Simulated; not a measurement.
Starting geometry of a relaxation: C4H9Si (intended: SMILES C=C[Si](C)C), torsions set: C1-C2-Si3-C4 = 120 deg, C4-Si3-C5-H12 = 180 deg.

```xyz
14

C      2.3211    -0.4245    -0.0133
C      1.4747     0.6145     0.0125
Si    -0.3435     0.5216    -0.3274
C     -1.4492     1.0870     1.1160
C     -0.9677    -1.0728    -1.1561
H      1.9762    -1.4366    -0.1301
H      3.3865    -0.3013     0.1101
H      1.9003     1.6051     0.1268
H     -2.3725     1.5402     0.7681
H     -1.7109     0.2437     1.7555
H     -0.9337     1.8209     1.7309
H     -0.3104    -1.3620    -1.9738
H     -1.9628    -0.9349    -1.5657
H     -1.0084    -1.9009    -0.4534
```
Charge 0, spin multiplicity 2.

Method: B3LYP (VWN5)/def2-TZVP, unrestricted.

After 14 energy evaluations the energy has fallen by 12.13 kJ/mol and the intended bonds are there. The end point (C1): minimum. The set torsions now read 146, 176°.

Final geometry:
```xyz
14

C      2.3436    -0.4311    -0.1868
C      1.4343     0.4804     0.1864
Si    -0.3362     0.5452    -0.3533
C     -1.4587     1.1848     1.0219
C     -0.9433    -1.0903    -1.0692
H      2.0900    -1.2729    -0.8229
H      3.3805    -0.3757     0.1291
H      1.7818     1.2980     0.8176
H     -2.4702     1.3656     0.6530
H     -1.5233     0.4616     1.8417
H     -1.0794     2.1233     1.4313
H     -0.3305    -1.4108    -1.9137
H     -1.9721    -0.9968    -1.4227
H     -0.9168    -1.8814    -0.3124
```

At the end point <S²> = 0.76. Bonds are judged by distance (1.2 times the sum of covalent radii, 1.32 for bridging hydrogen, 1.5 where pieces are held stiffly; atoms across a flat four-ring of two O, N, S or halogen bridges, and doubly bridged s-block atoms, are not joined).
